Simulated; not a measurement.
CH4FO2Si (`[CH2][Si](O)(O)F`) radical. The species carries charge 0 and has multiplicity 2. Geometry: relaxed with PBE0-D4/def2-TZVP. It is one conformer, not always the lowest.

```xyz
9

C    -0.158   -1.191   -0.932
Si   -0.057    0.115    0.335
O    -1.416    1.002    0.297
O     1.189    1.160    0.164
F     0.126   -0.614    1.745
H     0.078   -2.229   -0.721
H    -0.449   -0.981   -1.956
H    -1.381    1.880    0.679
H     2.069    0.857    0.390
```

(1) What is the dipole moment at r2SCAN/def2-TZVPP? (Estimate.)

(2) And with PBE, B3LYP, ωB97M-V? (Best estimate.)

(3) Give the Mulliken charges with r2SCAN, PBE, ωB97M-V in def2-TZVPP. (Best estimate.)

## Answers

(1) The program gave: 1.43 D, with components (1.28, 0.25, -0.59) D in this frame, pointing from negative to positive charge.

(2) The program gave: PBE 1.41 D, B3LYP 1.44 D, ωB97M-V 1.43 D.

(3) The program gave:
```csv
atom,r2SCAN,PBE,ωB97M-V
C1,-0.34,-0.32,-0.41
Si2,0.86,0.69,0.82
O3,-0.42,-0.36,-0.38
O4,-0.41,-0.35,-0.38
F5,-0.32,-0.28,-0.31
H6,0.11,0.12,0.14
H7,0.10,0.11,0.14
H8,0.21,0.20,0.19
H9,0.20,0.19,0.18
```

B3LYP here is the variant with VWN-RPA as its local correlation; programs differ in this.

Wall-clock times of runs on this molecule (9 atoms): PBE0-D4/def2-TZVPP single point, 3.4 s; B97M-V/def2-TZVPP single point, 9.5 s; wB97M-V/def2-TZVPP single point, 11 s; PBE0-D4/def2-TZVP relaxation, 44 s; PBE0-D4/def2-TZVP vibrational analysis, 1.8 min. They ran on 4 threads of Arm Neoverse V2. The hosts were shared, so the times are rough. The program was a development build.
